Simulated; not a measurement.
The numbers below are computed, except where a source is named.
How relativity changes the ionisation of the thorium ion Th+ ([Rn] 6d1 7s2) to Th2+ ([Rn] 5f1 6d1). Spin-unpolarised spherical Kohn-Sham, PBE, point nucleus unless stated (finite: rms radius 5.7848 fm), a radial shooting solver on a logarithmic mesh with Libxc functionals. A level marked "c x" has the speed of light scaled by that factor and shares open shells by 2j + 1; other Dirac levels either fill j = l - 1/2 first or share by 2j + 1.

| level | E(Th+) (hartree) | E(Th2+) (hartree) | IE (eV) | HOMO | <r> HOMO (bohr) |
|---|---|---|---|---|---|
| non-rel. | -24363.2844 | -24363.1741 | 3.003 | 7s | 4.118 |
| scalar-rel. | -26447.3855 | -26446.9444 | 12.003 | 6d | 2.849 |
| scalar-rel., finite nucleus | -26433.2362 | -26432.7963 | 11.972 | 6d | 2.849 |
| Dirac, 2j+1 shares | -26536.2951 | -26535.8474 | 12.185 | 6d5/2 | 2.907 |
| Dirac, low j first | -26536.3090 | -26535.8730 | 11.864 | 6d3/2 | 2.798 |
| Dirac, 2j+1 shares, finite nucleus | -26521.8894 | -26521.4428 | 12.153 | 6d5/2 | 2.906 |
| Dirac, c x 0.85 | -27791.2366 | -27790.6315 | 16.467 | 6d5/2 | 3.039 |
| Dirac, c x 1.5 | -25197.4565 | -25197.2046 | 6.854 | 7s1/2 | 3.959 |
| Dirac, c x 2 | -24812.5425 | -24812.3538 | 5.134 | 7s1/2 | 4.031 |

NIST Atomic Spectra Database: 12.1 eV (measured). The relativistic part of the total energy of Th+ is -2159 hartree (Dirac, 2j+1 shares, finite nucleus), 8.9 % of the non-relativistic value. Spin polarisation and multiplet splitting of open shells are left out at every level.

Beside tabulated values, note that relativity, absent from the non-relativistic runs, is large for the heavy elements, and spin-unpolarised runs miss the spin-polarisation part of the exchange energy of open shells, and scalar-relativistic runs lack spin-orbit coupling.

Timing: 18 timed runs behind this took 0.14 to 0.23 s of wall time each (median 0.21 s), on one thread (processor not recorded).
